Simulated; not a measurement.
A set of 12 reactions (isomerisation), with CCSD(T)/CBS values in kJ/mol:

```json
{"reaction": "`C#CC(=O)O` → `C#COC=O`", "ΔE": "98.3"}
{"reaction": "`CN1CBC1` → `BNC(=C)C`", "ΔE": "-214.9"}
{"reaction": "`CCSCN` → `CNCSC`", "ΔE": "33.6"}
{"reaction": "`O=C[SiH2][SiH2]F` → `O=C[SiH](F)[SiH3]`", "ΔE": "-3.2"}
{"reaction": "`C=NC(C)=S` → `CC1(S)C=N1`", "ΔE": "102.4"}
{"reaction": "`COC1(F)C=C1` → `COC1=C(F)C1`", "ΔE": "79.9"}
{"reaction": "`O[B](F)[InH2]` → `FB[O][InH2]`", "ΔE": "-92.3"}
{"reaction": "`N[Si]1(Cl)C=C1O` → `C[SiH](Cl)N=C=O`", "ΔE": "-214.7"}
{"reaction": "`OP[SiH3]` → `[SiH3]OP`", "ΔE": "-81.6"}
{"reaction": "`[SiH3]OC([SiH3])S` → `OC([SiH3])([SiH3])S`", "ΔE": "94.6"}
{"reaction": "`C=C1NCO1` → `CC(=N)C=O`", "ΔE": "-100.4"}
{"reaction": "`C=C(C)CC` → `CC1(C)CC1`", "ΔE": "25.2"}
```

Computed with an electronic-structure code on PBE0-D4/def2-TZVP structures; ΔE is electronic, products minus reactants. CCSD(T)/CBS is the MP2 limit (def2-TZVPP, def2-QZVPP) plus CCSD(T) − MP2 in def2-TZVPP, frozen cores. This one scheme is used for every species. Functionals use def2-TZVPP. B3LYP here is the variant with VWN-RPA as its local correlation; programs differ in this. def2 core potentials past Kr. For In outer-core shells are correlated without core-valence functions, which leaves a few kJ/mol of doubt a bond. One conformer a species, not always the lowest.

Give the mean, mean absolute and largest difference (level minus CCSD(T)/CBS, kJ/mol) for: PBE-D4, B3LYP-D4, ωB97X-V, ωB97M-V, PBE, r2SCAN, HF/def2-TZVPP, MP2/def2-TZVPP, CCSD/def2-TZVPP, HF/def2-QZVPP, MP2/def2-QZVPP, SCS-MP2/def2-QZVPP, HF/CBS(def2), MP2/CBS(def2). (Best estimate.)

Computed: 
```
             level  mean  mean absolute  largest
            PBE-D4   0.8           11.1     23.5
          B3LYP-D4  -1.5            8.1    -25.1
           ωB97X-V  -0.5            7.4     19.2
           ωB97M-V   0.7            3.9     10.1
               PBE   0.8           11.2     23.4
            r2SCAN  -0.8            6.3    -16.9
     HF/def2-TZVPP  -2.6           13.2    -45.8
    MP2/def2-TZVPP  -3.1            4.7    -15.3
   CCSD/def2-TZVPP  -0.9            3.4    -10.4
     HF/def2-QZVPP  -2.9           13.6    -44.6
    MP2/def2-QZVPP  -2.3            4.1    -11.6
SCS-MP2/def2-QZVPP  -3.4            4.9    -16.6
      HF/CBS(def2)  -2.9           13.6    -44.5
     MP2/CBS(def2)  -1.7            3.7    -11.1
```

The largest T1 diagnostic in the set is 0.017, for `C=NC(C)=S` (customary mark 0.02).

CCSD(T)/CBS is a level of theory with its own doubt, and the functionals carry their triple-zeta basis error, so these figures describe this set and don't rank the functionals.

Wall times of runs on species here (7 to 15 atoms): PBE-D4/def2-TZVPP single point (24 runs), 1.5 to 4.6 s each; B3LYP-D4/def2-TZVPP single point (24 runs), 2.1 to 13 s each; B97M-V/def2-TZVPP single point (13 runs), 4.8 to 19 s each; wB97M-V/def2-TZVPP single point (24 runs), 5.5 to 21 s each; PBE0-D4/def2-TZVP relaxation (24 runs), 15 to 68 s each; PBE0-D4/def2-TZVP vibrational analysis (12 runs), 58 s to 3.6 min each. They ran on 2 to 4 threads of various AMD EPYC, Arm Neoverse and Intel Xeon processors (where recorded). Some hosts were shared with other jobs. The program was a development build.
